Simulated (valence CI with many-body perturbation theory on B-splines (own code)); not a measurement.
**Energy levels of Pa⁸⁴⁺**

Computed by relativistic CI+MBPT: five valence electrons over a frozen Dirac-Fock core [He], radial functions for each j: 11 s, 11 p, 10 d, 8 f, 5 g, 2 h, with the one-electron correlation potential Σ1 (screened to all orders), the two-electron term Σ2, the three-electron term Σ3, Breit, model QED; selected single and double excitations, second order for the rest, scaled by the run's own slope (own B-spline code, finite nucleus).

No measured spectrum was set against this ion. As an estimate, large intervals hold to a few tenths of a per cent, small ones and those within an open d or f shell to about a per cent. Among the levels kept, up to 7300 cm⁻¹ of a level comes from second order outside the variational space, and about a tenth of that is noise between levels of different J, which matters for small intervals.

Levels 136 to 180 of 212, with energies above the lowest level, (2s^2 2p1/2^2 2p3/2) J=3/2. "Leading %" is the weight of the configuration and term that name the level; weights of strongly mixed levels are sums over their largest components and can fall short, so below about 35 % the name and the second component can differ from the true leading terms, or belong to a minority configuration. In the jj column 3d3/2^4 stands for four electrons in 3d with j = 3/2.

```csv
No.,Configuration,Term,J,E (Ry),Leading %,Second component,g,Leading jj
136,2s2.2p2.3d,2F,7/2,1633.3,38,30 % 2s2.2p2.3d 2G,1.063,2s^2 2p3/2^2 3d3/2 (99 %)
137,2s2.2p2.3d,2D,3/2,1633.4,28,27 % 2s2.2p2.3d 4P,1.158,2s^2 2p3/2^2 3d3/2 (99 %)
138,2s2.2p2.3d,2F,5/2,1633.5,28,28 % 2s2.2p2.3d 4D,1.107,2s^2 2p3/2^2 3d3/2 (99 %)
139,2s2.2p2.3d,4P,1/2,1633.9,51,22 % 2s2.2p2.3d 2P,1.707,2s^2 2p3/2^2 3d3/2 (99 %)
140,2s2.2p2.3d,2D,3/2,1639.9,70,13 % 2s2.2p2.3d 4F,0.793,2s^2 2p3/2^2 3d3/2 (98 %)
141,2s.2p3.3p,6P,7/2,1647.2,50,30 % 2s.2p3.3p 4F,1.434,2s 2p1/2 2p3/2^2 3p3/2 (99 %)
142,2s.2p3.3p,4P,5/2,1647.7,34,26 % 2s.2p3.3p 4D,1.473,2s 2p1/2 2p3/2^2 3p3/2 (100 %)
143,2s.2p3.3p,4P,1/2,1648.5,64,24 % 2s.2p3.3p 2P,1.795,2s 2p1/2 2p3/2^2 3p3/2 (100 %)
144,2s.2p3.3p,4F,9/2,1649.8,55,29 % 2s2.2p2.3d 4F,1.255,2s 2p1/2 2p3/2^2 3p3/2 (55 %)
145,2s.2p3.3p,4D,7/2,1650.3,33,22 % 2s2.2p2.3d 4D,1.255,2s^2 2p3/2^2 3d5/2 (54 %)
146,2s.2p3.3p,4P,3/2,1651.1,31,22 % 2s.2p3.3p 2P,1.296,2s 2p1/2 2p3/2^2 3p3/2 (99 %)
147,2s.2p3.3p,4D,7/2,1651.5,34,21 % 2s.2p3.3p 2F,1.242,2s 2p1/2 2p3/2^2 3p3/2 (56 %)
148,2s.2p3.3p,4F,9/2,1651.6,45,36 % 2s2.2p2.3d 4F,1.249,2s^2 2p3/2^2 3d5/2 (55 %)
149,2s2.2p2.3d,2P,1/2,1652.2,62,22 % 2s2.2p2.3d 2S,1.107,2s^2 2p3/2^2 3d5/2 (98 %)
150,2s.2p3.3p,2P,3/2,1653.1,48,38 % 2s.2p3.3p 4P,1.431,2s 2p1/2 2p3/2^2 3p3/2 (99 %)
151,2s2.2p2.3d,2D,5/2,1654.4,46,12 % 2s2.2p2.3d 4P,1.208,2s^2 2p3/2^2 3d5/2 (81 %)
152,2s2.2p2.3d,2P,3/2,1654.6,44,24 % 2s2.2p2.3d 2D,1.187,2s^2 2p3/2^2 3d5/2 (96 %)
153,2s.2p3.3p,2D,5/2,1655.0,44,20 % 2s.2p3.3p 4P,1.189,2s 2p1/2 2p3/2^2 3p3/2 (83 %)
154,2s.2p3.3d,6D°,3/2,1657.6,42,21 % 2s.2p3.3d 4D°,1.340,2s 2p1/2 2p3/2^2 3d3/2 (100 %)
155,2s.2p3.3d,6D°,1/2,1657.7,49,17 % 2s.2p3.3d 4P°,2.247,2s 2p1/2 2p3/2^2 3d3/2 (100 %)
156,2s.2p3.3d,6D°,5/2,1657.9,34,29 % 2s.2p3.3d 4F°,1.220,2s 2p1/2 2p3/2^2 3d3/2 (99 %)
157,2s2.2p2.3d,2D,5/2,1658.3,62,10 % 2s2.2p2.3d 2F,1.183,2s^2 2p3/2^2 3d5/2 (93 %)
158,2s.2p3.3d,4G°,7/2,1658.5,35,27 % 2s.2p3.3d 4D°,1.176,2s 2p1/2 2p3/2^2 3d3/2 (100 %)
159,2s.2p3.3p,4P,3/2,1658.9,31,25 % 2s.2p3.3p 4D,1.370,2s 2p1/2 2p3/2^2 3p3/2 (100 %)
160,2s.2p3.3p,2P,1/2,1660.3,74,16 % 2s.2p3.3p 4D,0.670,2s 2p1/2 2p3/2^2 3p3/2 (99 %)
161,2s.2p3.3p,4P,5/2,1660.4,52,17 % 2s.2p3.3p 4F,1.315,2s 2p1/2 2p3/2^2 3p3/2 (100 %)
162,2s.2p3.3p,2F,7/2,1660.6,79,14 % 2s.2p3.3p 4F,1.143,2s 2p1/2 2p3/2^2 3p3/2 (100 %)
163,2s.2p3.3d,2G°,9/2,1660.9,49,40 % 2s.2p3.3d 4G°,1.110,2s 2p1/2 2p3/2^2 3d3/2 (100 %)
164,2s.2p3.3p,4P,3/2,1661.1,36,20 % 2s.2p3.3p 2P,1.335,2s 2p1/2 2p3/2^2 3p3/2 (99 %)
165,2s.2p3.3p,2D,5/2,1661.4,48,14 % 2s.2p3.3p 4D,1.204,2s 2p1/2 2p3/2^2 3p3/2 (95 %)
166,2s.2p3.3d,4F°,7/2,1662.0,39,31 % 2s.2p3.3d 2F°,1.203,2s 2p1/2 2p3/2^2 3d3/2 (99 %)
167,2s.2p3.3p,2D,3/2,1662.2,35,23 % 2s.2p3.3p 2P,1.271,2s 2p1/2 2p3/2^2 3p3/2 (100 %)
168,2s.2p3.3p,2P,1/2,1662.4,46,20 % 2s.2p3.3p 2S,1.343,2s 2p1/2 2p3/2^2 3p3/2 (100 %)
169,2s.2p3.3d,4D°,5/2,1662.4,41,28 % 2s.2p3.3d 4P°,1.310,2s 2p1/2 2p3/2^2 3d3/2 (100 %)
170,2s.2p3.3p,2D,5/2,1662.6,47,22 % 2s.2p3.3p 4D,1.233,2s 2p1/2 2p3/2^2 3p3/2 (96 %)
171,2s.2p3.3d,4P°,3/2,1663.0,45,30 % 2s.2p3.3d 4S°,1.590,2s 2p1/2 2p3/2^2 3d3/2 (100 %)
172,2s.2p3.3p,2D,3/2,1665.1,48,30 % 2s.2p3.3p 2P,1.012,2s 2p1/2 2p3/2^2 3p3/2 (99 %)
173,2s.2p3.3p,2P,1/2,1665.2,60,29 % 2s.2p3.3p 4P,1.346,2s 2p1/2 2p3/2^2 3p3/2 (99 %)
174,2s.2p3.3d,4F°,3/2,1668.2,64,13 % 2s.2p3.3d 2D°,0.602,2s 2p1/2 2p3/2^2 3d3/2 (99 %)
175,2s.2p3.3d,2F°,5/2,1670.2,30,26 % 2s.2p3.3d 4G°,0.911,2s 2p1/2 2p3/2^2 3d3/2 (99 %)
176,2s.2p3.3d,4D°,1/2,1670.2,73,8 % 2s.2p3.3d 2P°,0.417,2s 2p1/2 2p3/2^2 3d3/2 (97 %)
177,2s.2p3.3d,2G°,7/2,1670.3,72,11 % 2s.2p3.3d 4G°,0.920,2s 2p1/2 2p3/2^2 3d3/2 (99 %)
178,2s.2p3.3d,4D°,3/2,1670.4,37,26 % 2s.2p3.3d 4F°,0.859,2s 2p1/2 2p3/2^2 3d3/2 (99 %)
179,2s.2p3.3d,2F°,5/2,1671.3,33,29 % 2s.2p3.3d 4F°,0.982,2s 2p1/2 2p3/2^2 3d3/2 (98 %)
180,2s.2p3.3d,2F°,5/2,1672.2,42,20 % 2s.2p3.3d 2D°,1.009,2s 2p1/2 2p3/2^2 3d3/2 (99 %)
```

The run behind this needed 2.3 min (wall time) on one thread of Arm Neoverse V1. The host was shared with other jobs, which can slow a run.
